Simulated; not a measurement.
The niobium ion Nb3+, 38 electrons, occupied as [Kr] 4d1.75 5s0.25 (fractional occupations, a model configuration). Method: Dirac Kohn-Sham, PBE, spin-unpolarised, spherical densities, finite nucleus; open shells are shared between the two j in proportion to 2j + 1; Fermi nuclear charge, rms radius 4.324 fm; computed with a radial shooting solver on a logarithmic mesh with Libxc functionals.

Unscreened Slater integrals over Kohn-Sham orbitals (eV). Large and small components are both included.

integral,value
"F0(5s1/2,5s1/2)",8.7469
"F0(5s1/2,4d5/2)",10.263
"G2(5s1/2,4d5/2)",2.1927
"F0(5s1/2,4d3/2)",10.277
"G2(5s1/2,4d3/2)",2.1589
"F0(5s1/2,4p3/2)",10.783
"G1(5s1/2,4p3/2)",0.92814
"F0(4d5/2,4d5/2)",14.442
"F2(4d5/2,4d5/2)",7.3305
"F4(4d5/2,4d5/2)",4.8107
"F0(4d5/2,4d3/2)",14.491
"F2(4d5/2,4d3/2)",7.3543
"G2(4d5/2,4d3/2)",7.3523
"G4(4d5/2,4d3/2)",4.8250
"F0(4d5/2,4p3/2)",16.299
"F2(4d5/2,4p3/2)",8.0128
"G1(4d5/2,4p3/2)",9.9457
"G3(4d5/2,4p3/2)",6.0807
"F0(4d3/2,4d3/2)",14.541
"F2(4d3/2,4d3/2)",7.3790
"F0(4d3/2,4p3/2)",16.372
"F2(4d3/2,4p3/2)",8.0702
"G1(4d3/2,4p3/2)",10.042
"G3(4d3/2,4p3/2)",6.1401
"F0(4p3/2,4p3/2)",19.166
"F2(4p3/2,4p3/2)",10.115

Timing: the calculation behind this needed 0.16 s of wall time on one thread of Intel Xeon Platinum 8259CL. The host was shared with other jobs.
